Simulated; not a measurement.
Results of a calculation; reference values are marked as such.
All-electron atom: Po XXIX in [Kr] 4d10 4f10 (the NIST ground configuration). Code: a radial shooting solver on a logarithmic mesh with Libxc functionals. Model: scalar-relativistic Kohn-Sham, r2SCAN, spin-polarised, spherical densities, finite nucleus; open shells are filled with parallel spins first (spin-orbit coupling, left out, can overturn this in heavy ions); meta-GGA in the generalised Kohn-Sham scheme; Fermi nuclear charge, rms radius 5.5628 fm.

Normalised radial functions P(r) = r R(r), r in bohr:

```
   r/bohr * 4s down, o 4p down, + 4d up (the largest magnitude, 1.99, reaches the edge; | marks zero, & curves that meet)
 0.001585                             &   *
 0.002031                             &    *
 0.002582                             &     *
 0.003309                             +o    *
 0.004207                             +o     *
  0.00539                             + o    *
 0.006853                             + o    *
 0.008781                             +  o   *
  0.01116                             +   o*
  0.01431                             |+ *  o
  0.01819                             *+      o
   0.0233                         *   | +      o
  0.02963                     *       |  +       o
  0.03796                  *          |    +    o
  0.04826                   *         |       &
  0.06185                       *     |  o       +
  0.07862                        o    | *           +
   0.1007                 o           |           *  +
   0.1281              o              |           +   *
   0.1641                   o         |    +     *
   0.2086                       + *   | o
   0.2674         * +                 |                o
   0.3399  *  +                       |                        o
   0.4356      +*                     |                      o
   0.5537              +  *           |             o
   0.7096                      +  *   |     o
    0.902                           +*| o
    1.156                             &
```

4s down: eigenvalue -1769.4 eV, 3 radial nodes at r = 0.0180, 0.0737, 0.197 bohr, <r> = 0.363 bohr, 90 % of the charge inside 0.517 bohr. 4p down: eigenvalue -1529.9 eV, 2 radial nodes at r = 0.0680, 0.202 bohr, <r> = 0.384 bohr, 90 % of the charge inside 0.552 bohr. 4d up: eigenvalue -1268.5 eV, 1 radial node at r = 0.184 bohr, <r> = 0.394 bohr, 90 % of the charge inside 0.579 bohr.

Run time: the run behind this took 0.17 s of wall time on one thread (processor not recorded).
